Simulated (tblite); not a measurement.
Compound: C₆H₅ClNO (doublet state).
SMILES with atom numbers: `[CH3:1][O:2][c:3]1[c:4][c:5]([Cl:6])[n:7][cH:8][cH:9]1` (hydrogens: H10, H11, H12 on C1; H13 on C8; H14 on C9)

Computed geometry: GFN2-xTB, gas phase. This method treats the open shell by occupation alone, without spin polarisation.

**Question.** List the bond lengths, angles and torsions at this level.

**Answer.** 
| bond | length (bohr) | order |
| --- | --- | --- |
| C1–O2 | 2.663 | single |
| O2–C3 | 2.537 | single |
| C3–C4 | 2.612 | aromatic |
| C4–C5 | 2.570 | aromatic |
| C5–Cl6 | 3.232 | single |
| C5–N7 | 2.510 | aromatic |
| N7–C8 | 2.485 | aromatic |
| C8–C9 | 2.609 | aromatic |
| C3–C9 | 2.661 | aromatic |
| C1–H10, C1–H11, C1–H12 | 2.064 | single |
| C8–H13 | 2.044 | single |
| C9–H14 | 2.038 | single |

Bonds in one row agree within 0.02 bohr and their mean is given. Orders are formal, as drawn. A selection of angles:
| angle | degrees |
| --- | --- |
| O2–C1–H10 | 111.5 |
| O2–C1–H12 | 105.4 |
| H10–C1–H11 | 109.7 |
| C1–O2–C3 | 119.0 |
| O2–C3–C4 | 118.7 |
| O2–C3–C9 | 124.8 |
| C4–C3–C9 | 116.5 |
| C3–C4–C5 | 122.5 |
| C4–C5–Cl6 | 123.1 |
| C4–C5–N7 | 120.1 |
| Cl6–C5–N7 | 116.8 |
| C5–N7–C8 | 119.5 |
| N7–C8–C9 | 124.1 |
| N7–C8–H13 | 115.1 |
| C9–C8–H13 | 120.8 |
| C8–C9–H14 | 120.7 |
| C3–C9–C8 | 117.3 |
| C3–C9–H14 | 121.9 |

Dihedral angles: C1–O2–C3–C4 180° (antiperiplanar).

N7 (nitrogen bonded to 2 C) is bent (angle 119.5°). C9 (carbon bonded to 2 C and H) is planar (angles 121.9°, 120.7° and 117.3°, sum 360.0°, 0.00 Å off the plane of its three neighbours). The 9 heavy atoms lie in one plane (0.001 Å rms). Of the pairs four or more bonds apart, C1···H14 is among the closest relative to their van der Waals radii: 2.57 Å, 89 % of the sum of Bondi's values. C3 (carbon bonded to 2 C and O) is planar (angles 124.8°, 118.7° and 116.5°, sum 360.0°, 0.00 Å off the plane of its three neighbours). C5 (carbon bonded to C, Cl and N) is planar (angles 123.1°, 120.1° and 116.8°, sum 360.0°, 0.00 Å off the plane of its three neighbours). The 2 C–O bonds span 1.342 Å (O2–C3, drawn single) to 1.409 Å (C1–O2, drawn single), a spread of 0.067 Å.

Point group: Cs (tolerance 0.08 Å). Its GFN2-xTB frequencies are all real (lowest 87 cm⁻¹).

One conformer stands for the species.

Wall-clock times with 14 atoms in the input: GFN2-xTB geometry optimisation, 0.19 s; GFN2-xTB harmonic vibrations run, 0.78 s. They ran on one thread of Arm Neoverse N1. This isn't a like-for-like benchmark. The hosts were shared with other jobs.
